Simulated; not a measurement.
One change: `CC(C)O[Si]F` becomes `BOC(C)C`.

PBE0-D4/def2-TZVP geometries, multiplicity 1. Each molecule was computed in one conformer, which needn't be the lowest.

| property | `CC(C)O[Si]F` |
| --- | --- |
| size of the dipole moment (PBE/def2-TZVPP) / D | 1.81 |
| LUMO energy (PBE/def2-TZVPP) / eV | -2.16 |
| HOMO–LUMO gap (B3LYP/def2-TZVPP) / eV | 5.74 |
| HOMO energy (PBE0/def2-TZVPP) / eV | -7.46 |
| HOMO–LUMO gap (ωB97M-V/def2-TZVPP) / eV | 10.29 |
| size of the dipole moment (ωB97M-V/def2-TZVPP) / D | 1.65 |

(1) Give the same properties after the change, and the shifts. (Best estimate.)

## Answers

(1) The calculation gave: 
```tsv
property	`BOC(C)C`	shift
size of the dipole moment (PBE/def2-TZVPP) / D	1.88	0.07
LUMO energy (PBE/def2-TZVPP) / eV	-1.27	0.89
HOMO–LUMO gap (B3LYP/def2-TZVPP) / eV	7.74	2.00
HOMO energy (PBE0/def2-TZVPP) / eV	-8.47	-1.01
HOMO–LUMO gap (ωB97M-V/def2-TZVPP) / eV	12.38	2.09
size of the dipole moment (ωB97M-V/def2-TZVPP) / D	1.83	0.18
```

With PBE0 the HOMO falls by 1.01 eV and the LUMO rises by 1.07 eV, so the gap widens by about 2.08 eV. PBE moves the HOMO by -0.70 eV and ωB97M-V by -1.21 eV. Dipoles are sizes alone; their direction can turn.

B3LYP here is the variant with VWN-RPA as its local correlation; programs differ in this.

Positive LUMOs are unbound, so they and the gaps depend on the basis.

Wall times of runs on species here (13 to 14 atoms): PBE0-D4/def2-TZVPP single point (2 runs), 2.9 to 8.5 s each; B97M-V/def2-TZVPP single point, 8.5 s; PBE0-D4/def2-TZVP relaxation (2 runs), 18 s to 3.3 min each; PBE0-D4/def2-TZVP vibrational analysis, 2.8 min. They ran on 4 threads of Intel Xeon at 2.5 GHz (where recorded). Some hosts were shared with other jobs. The program was a development build.
